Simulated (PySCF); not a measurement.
The metal is changed in MCl4-. All species are isolated molecules in the gas phase. Multiplicities are imposed; where one is given, others were not computed.

These are PySCF with TPSSh-D3(BJ)/def2-TZVP // TPSS-D3(BJ)/def2-SVP values and carry that method's errors. 

```tsv
species	coordination number	charge on the central atom (Mulliken) (e)
M = Ti, multiplicity 2 ([Ti(Cl)4]-)	…	…
M = Co, multiplicity 3 ([Co(Cl)4]- (excited triplet))	4	0.63
M = Co, multiplicity 5 ([Co(Cl)4]- (lower quintet))	4	0.72
M = Ni, multiplicity 2 ([Ni(Cl)4]- (excited doublet))	4	…
M = Ni, multiplicity 4	4	0.64
M = Cu, multiplicity 1 ([Cu(Cl)4]-)	4	0.30
M = Zr, multiplicity 2	4	1.04
M = Hf, multiplicity 2 ([Hf(Cl)4]-)	…	0.95
M = Os, multiplicity 2	4	0.75
```

**Question.** Complete the blanks.

**Answer.** 
- M = Ti, multiplicity 2 ([Ti(Cl)4]-), coordination number: 4
- M = Ti, multiplicity 2 ([Ti(Cl)4]-), charge on the central atom (Mulliken) (e): 1.03
- M = Ni, multiplicity 2 ([Ni(Cl)4]- (excited doublet)), charge on the central atom (Mulliken) (e): 0.52
- M = Hf, multiplicity 2 ([Hf(Cl)4]-), coordination number: 4
